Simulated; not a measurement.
Exchange energies: the exact (Fock) value of the Kohn-Sham orbitals and density-functional approximations, in hartree. Species: Mc [Rn] 5f14 6d10 7s2 7p3; He [He]; Si3+ [Ne] 3s1; Bi4+ [Xe] 4f14 5d10 6s1; Hg+ [Xe] 4f14 5d10 6s1. All-electron calculation, non-relativistic Kohn-Sham, r2SCAN, spin-polarised, spherical densities, point nucleus; meta-GGA in the generalised Kohn-Sham scheme. Program: a radial shooting solver on a logarithmic mesh with Libxc functionals. Every spin shell is full or empty, so the densities are truly spherical. Functionals are evaluated on that one density, not self-consistently.

exact: Mc -620.501; He -1.02091; Si3+ -19.4991; Bi4+ -365.182; Hg+ -345.013
LDA: Mc -600.23; He -0.88097; Si3+ -17.849; Bi4+ -351.36; Hg+ -331.91
PBE: Mc -618.22; He -1.0110; Si3+ -19.382; Bi4+ -363.80; Hg+ -343.85
revPBE: Mc -618.60; He -1.0261; Si3+ -19.479; Bi4+ -364.12; Hg+ -344.14
PW91: Mc -620.42; He -1.0142; Si3+ -19.462; Bi4+ -365.20; Hg+ -345.18
PW86: Mc -617.14; He -1.0306; Si3+ -19.602; Bi4+ -363.58; Hg+ -343.70
WC: Mc -616.93; He -0.98952; Si3+ -19.160; Bi4+ -362.80; Hg+ -342.88
AM05: Mc -601.09; He -0.91414; Si3+ -18.078; Bi4+ -352.08; Hg+ -332.60
MVS: Mc -620.48; He -1.0275; Si3+ -19.461; Bi4+ -365.44; Hg+ -345.34

Timing: 5 timed runs behind this needed 0.13 to 0.51 s of wall time each (median 0.4 s), on one thread (processor not recorded).
